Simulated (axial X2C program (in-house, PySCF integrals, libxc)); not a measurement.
What spin–orbit coupling does to SgB

Calculated with an in-house relativistic program for diatomic molecules. Spin-free means the one-electron spin-free X2C Hamiltonian; two-component (2c) means X2C with spin–orbit coupling and atomic mean-field two-electron Coulomb and Gaunt terms, so the difference of the two also holds small scalar two-electron terms. Basis: Sg dyall-cv3z [15s16p12d9f4g], B dyall-v3z [7s6p2d1f] (cores contracted in-house); Gaussian nuclei, density fitting, unrestricted open shells. Masses: Sg 269 u (mass number), B 11.009 u.

Spin-free state: M_S = 5/2, Λ = 0 (beyond evenly filled blocks: σα, π+α, π-α, δ+α, δ-α); fragments Sg + B.

```json
{"level": "PBE0", "Re (Å)": "2.151", "ωe (cm⁻¹)": "628.3", "De (eV)": "3.105", "μ (D)": "-2.13"}
{"level": "TPSS", "Re (Å)": "2.174", "ωe (cm⁻¹)": "601.7", "De (eV)": "3.237", "μ (D)": "-2.30"}
```

Dipoles are positive if B is the positive end.

Two-component determinant lowest at the distance of the search:

Ω = 1/2 (⟨Sz⟩ = 1.20, ⟨Lz⟩ = -0.70 at PBE0); fragments Sg + B.

```tsv
level	Re (Å)	ωe (cm⁻¹)	De (eV)	μ (D)
PBE0	1.993	691.0	3.132	-2.31
TPSS	1.996	662.2	3.436	-2.37
```

Task: From the two tables, how do the constants change at the PBE0 level (2c against spin-free)?

Result: At the PBE0 level Re goes down by 0.158 Å and ωe goes up by 62.7 cm⁻¹; De is not compared, since the atomic limits differ or miss part of their spin–orbit lowering. The two determinants differ in configuration, so these shifts compare two states and are not the spin–orbit effect on one state.

One determinant describes the state; a PBE0 search over occupations chose it and may have missed a lower one. De is counted from the lowest determinant-based energies of the atoms at the same level, without counterpoise correction. Density functionals use the spin component along the axis (collinear). The 2c atoms are single determinants rather than J levels; their spin–orbit lowering is only partly caught, and De is too large by that part. This holds for PBE0, TPSS. PBE0 can misorder states that lie within some tenths of an eV, so this need not be the ground state of the molecule. The nearest other spin-free determinant of the search, M_S = 3/2, Λ = 3, lies 0.06 eV up at the distance of the search. The functionals have no current-density term, which raises determinants with orbital currents, atoms included. With several unpaired electrons one determinant need not be a pure state. At some level and bond length an empty orbital lies below a filled one.

Time and hardware: 4 timed runs behind this (inputs of 2 atoms) took 8.9 to 18 s of wall time each, on one thread (processor not recorded).
